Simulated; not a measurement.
Reaction (ligand exchange at a Zn–S bond): `C[S][Zn][Cl]` + `CCO` → `CC[O][Zn][Cl]` + CH₃SH

Calculated with an electronic-structure code (gas phase, PBE0-D4/def2-TZVP geometries, no zero-point term in ΔE). CCSD(T)/CBS is the MP2 limit (def2-TZVPP, def2-QZVPP) plus CCSD(T) − MP2 in def2-TZVPP, frozen cores. This one scheme is used for every species. DFT in def2-TZVPP. Scalar relativity is left out up to krypton. Each species was taken in one conformer, which may not be the lowest.

`C[S][Zn][Cl]`:

Cartesian coordinates in Å:
```
C 0.198 0.278 -1.152
S 1.149 0.567 0.379
Zn -0.109 -0.336 1.871
Cl -1.326 -1.213 3.339
H 0.072 -0.784 -1.355
H 0.788 0.717 -1.957
H -0.772 0.771 -1.125
```

`CCO`:

```xyz
9

C     0.467   -0.636    0.459
C     0.054    0.572   -0.353
O    -1.218    0.423   -0.951
H     1.474   -0.506    0.864
H     0.456   -1.537   -0.158
H    -0.210   -0.792    1.304
H     0.749    0.726   -1.182
H     0.089    1.477    0.269
H    -1.861    0.273   -0.253
```

`CC[O][Zn][Cl]`:

Cartesian coordinates in Å:
```
C -1.545 -0.208 -0.380
C -0.265 0.318 0.229
O 0.818 -0.441 -0.256
Zn 2.517 -0.216 0.159
Cl 4.557 -0.069 0.555
H -1.507 -0.132 -1.469
H -1.689 -1.257 -0.115
H -2.405 0.364 -0.021
H -0.149 1.382 -0.027
H -0.331 0.259 1.325
```

CH₃SH:

```xyz
6

C     0.130    0.442    0.171
S    -0.599   -1.207    0.279
H     1.196    0.394   -0.051
H     0.001    0.896    1.153
H    -0.382    1.058   -0.567
H    -0.345   -1.584   -0.983
```

Task: Is it downhill or uphill in electronic energy at CCSD(T)/CBS, and by how much? (Estimate.)

Result: The calculation gave: Uphill: ΔE = +13.2 kcal/mol.

Task: What do these levels give: revPBE-D4, BLYP-D4, CAM-B3LYP-D4, ωB97M-V, PBE-QIDH, PBE, BLYP, PBE0, LC-ωPBE, CCSD(T)/def2-SVP, CCSD(T)/def2-TZVPP, MP2/def2-QZVPP? (Estimate.)

Result: the program gave: revPBE-D4 14.0, BLYP-D4 12.2, CAM-B3LYP-D4 12.1, ωB97M-V 13.8, PBE-QIDH 14.1, PBE 14.1, BLYP 12.0, PBE0 15.1, LC-ωPBE 12.9, CCSD(T)/def2-SVP 9.5, CCSD(T)/def2-TZVPP 11.8, MP2/def2-QZVPP 12.8 kcal/mol.

Largest T1 diagnostic among the species: 0.015.

From r2SCAN to r2SCAN0 (25 % exact exchange), in def2-TZVPP and without D4, ΔE moves by +1.1 kcal/mol. At CCSD(T), def2-SVP lies −3.7 kcal/mol from the extrapolated value and def2-TZVPP −1.4 kcal/mol. In def2-TZVPP, CCSD(T) changes the Hartree–Fock value by −1.7 kcal/mol (the triples alone add +0.0 kcal/mol) and MP2 changes it by −1.3 kcal/mol.

Wall-clock times of runs on species here (6 to 10 atoms): CCSD(T)/def2-SVP single point (2 runs), 0.2 to 2 s each on 2 to 4 threads; LC-wPBE/def2-TZVPP single point (3 runs), 0.4 to 3.5 s each on 4 threads; CAM-B3LYP-D4/def2-TZVPP single point (4 runs), 0.45 to 5.5 s each on 2 to 4 threads; B97M-V/def2-TZVPP single point (4 runs), 0.9 to 14 s each on 2 to 4 threads; MP2/def2-QZVPP single point, 15 s on 2 threads; PBE0-D4/def2-TZVP vibrational analysis (4 runs), 7.5 s to 3.3 min each on 2 to 4 threads. They ran on Arm Neoverse V1 or Intel Xeon 6975P-C (where recorded). Some hosts were shared with other jobs. The program was a development build.
